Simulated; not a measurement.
Reactions of CH6InN, SMILES `C[NH][InH2]`.

Gas-phase electronic energies from the program, PBE0-D4/def2-TZVP geometries. CCSD(T)/CBS is the MP2 limit (def2-TZVPP, def2-QZVPP) plus CCSD(T) − MP2 in def2-TZVPP, frozen cores. This one scheme is used for every species, atoms too. DFT in def2-TZVPP. Open shells (•) are unrestricted, without spin–orbit coupling. Spin–orbit coupling would lower the free atoms: a little for C; strongly for In. Elements past krypton have def2 core potentials. Bonds to Br, In, Se are less sure, by a few kJ/mol each and by 10 to 20 or more in all where they break to atoms, as the def2 sets lack core-valence functions. Scalar relativity is left out up to krypton. Each species was taken in one conformer, which may not be the lowest.

| reaction | PBE-D4 (eV) |
| --- | --- |
| `C[NH][InH2]` → `[CH2]` (triplet) + `[NH2][InH2]` | 4.18 |
| `C[NH][InH2]` + `[AlH2][SeH]` → `C[Se][AlH2]` + `[NH2][InH2]` | -0.30 |
| `C[NH][InH2]` + `OBN([SiH3])[SiH3]` → `[SiH3][N]([SiH3])[InH2]` + `CNBO` | -0.33 |
| `C[NH][InH2]` + HBr → `[Br][InH2]` + CH₃NH₂ | -1.28 |
| `C[NH][InH2]` + `CCO` → `CC[O][InH2]` + CH₃NH₂ | -0.14 |
| `C[NH][InH2]` → C• + 6 H• + In• + N• | 28.44 |
| `C[NH][InH2]` → `[InH3]` + `C=N` | 1.56 |
| `C[NH][InH2]` + `N=C=O` → `O=C=[N][InH2]` + CH₃NH₂ | -0.51 |
| `C[NH][InH2]` → `[InH2]`• + `C[NH]`• | 3.10 |
| `C[NH][InH2]` + H₂ → `[InH3]` + CH₃NH₂ | 0.07 |

(1) Give the CCSD(T)/CBS values in the same order. (Estimate.)

Largest T1 diagnostic: 0.018, for `[InH2]`•.

Results:

(1) Computed: 4.08, -0.32, -0.36, -1.30, -0.14, 28.24, 1.58, -0.61, 3.39, 0.12 eV.

Wall-clock times of runs on species here (2 to 13 atoms): PBE0-D4/def2-TZVPP single point (20 runs), 0.05 to 4.6 s each; PBE0-D4/def2-TZVP vibrational analysis (19 runs), 0.15 s to 5.3 min each. They ran on 2 to 4 threads of various AMD EPYC, Arm Neoverse and Intel Xeon processors (where recorded). Some hosts were shared, and the program was a development build.
